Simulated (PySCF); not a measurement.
An unknown gives this computed stick spectrum. Computed with TDDFT B3LYP/def2-SVPD, vertical, gas phase, core orbitals frozen in the response in PySCF. Geometries: PBE0-D3(BJ)/def2-SVP, one conformer each.

```tsv
state	ν̃ (cm⁻¹)	f	main configurations (H = HOMO, L = LUMO)
S1	56290	0.056	H→L (99%)
S2	58960	0.0007	H-1→L (65%), H-3→L (31%)
S3	60050	0.0010	H-3→L (52%), H-1→L (32%), H-4→L (11%)
S4	62630	0.011	H-2→L (90%)
S5	63700	0.012	H-6→L (65%), H-5→L (24%)
S6	65210	0.014	H→L+1 (71%), H-4→L (16%)
S7	65360	0.023	H-4→L (60%), H→L+1 (20%)
S8	67340	0.0015	H-1→L+1 (78%)
S9	67450	0.018	H-5→L (47%), H-6→L (20%), H-1→L+1 (16%)
S10	67910	0.023	H→L+3 (58%), H-5→L (13%), H→L+4 (11%)
```

Triplets computed (Tamm–Dancoff): 6.86, 7.15, 7.36, 7.60 eV.

Task: Which structure fits? All have the formula C4H11BO2.
A. `B(OC(C)C)OC`
B. `CCOBOCC`
C. `CCCCB(O)O`

Result: C. Its S1, at 6.98 eV, is the lowest among the candidates; the nearest of the others has S1 at 7.48 eV. S1 is HOMO→LUMO (99%). Löwdin shares by element: HOMO carbon 56% or more, boron 13% (atoms not listed hold the other 31%); LUMO oxygen 36%, boron 32%, hydrogen 14% or more (atoms not listed hold the other 19%). At the same level the other candidates give, for their lowest levels:
- `COBOC(C)C`: 7.48 eV (f 0.020); 7.74 eV (f 0.004); 7.78 eV (f 0.123); 7.89 eV (f 0.008); 7.91 eV (f 0.000); T1 6.82 eV; HOMO -8.01, LUMO 0.33 eV
- `CCOBOCC`: 7.53 eV (f 0.011); 7.69 eV (f 0.040); 7.76 eV (f 0.136); 8.00 eV (f 0.002); 8.07 eV (f 0.010); T1 6.80 eV; HOMO -8.01, LUMO 0.36 eV


Timing: 3 timed runs behind this (TDDFT B3LYP/def2-SVPD; inputs of 18 atoms) took 3.8 to 7.2 min of wall time each, on one thread of various Arm Neoverse processors. The hosts were shared with other jobs.
